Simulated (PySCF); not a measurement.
States of one metal complex from SC-NEVPT2 in the d shell, PySCF, above the ground state:

```
2S+1  degeneracy  energy / cm⁻¹  f (electric dipole)
   4           1              0                    –
   4           2           2797              3.5e-06
   4           1           6126                    0
   4           1           6253              2.9e-05
   4           2           7428              5.8e-05
   2           1          18299                    –
   2           2          18300                    –
   2           1          18551                    –
   4           1          18570              2.7e-04
   2           1          18853                    –
   2           1          18942                    –
   4           2          19491              4.9e-04
```

**Question.** Which of these complexes, all computed at model or optimised geometries, gave the data?
A. [Co(SH)4]2- (d7, tetrahedral)
B. [Co(NCH)6]2+ (d7, octahedral)
C. Co(CH3)2 (d7, linear)
D. cis-[Cr(NCS)2(H2O)4]+ (d3, octahedral)

**Answer.** A. [Co(SH)4]2- (d7, tetrahedral) has 4B (from 4A2), then 4E (from 4T2) at 2797, 4B (from 4T2) at 6126 cm⁻¹ (NEVPT2). The others: Co(CH3)2 (d7, linear) has 4A2g, then 4A1g at 82, 4A2g at 1564 cm⁻¹ (NEVPT2); cis-[Cr(NCS)2(H2O)4]+ (d3, octahedral) has 4A2g-like, then 4T2g-like at 16146, 2Eg-like at 16532 cm⁻¹ (NEVPT2); [Co(NCH)6]2+ (d7, octahedral) has 4T1g-like, then 2Eg-like at 9029, 2Eg-like at 9067 cm⁻¹ (NEVPT2).

On [Co(SH)4]2-: NEVPT2 lifts 4B (from 4T2) from 3953 to 6126 cm⁻¹; on the d shell alone such lifts tend to overshoot.

Run times: 4 timed runs behind this (inputs of 9 to 19 atoms) took 4.7 to 69 s of wall time each, on one thread of various Arm Neoverse processors. The hosts were shared with other jobs, which can slow a run.
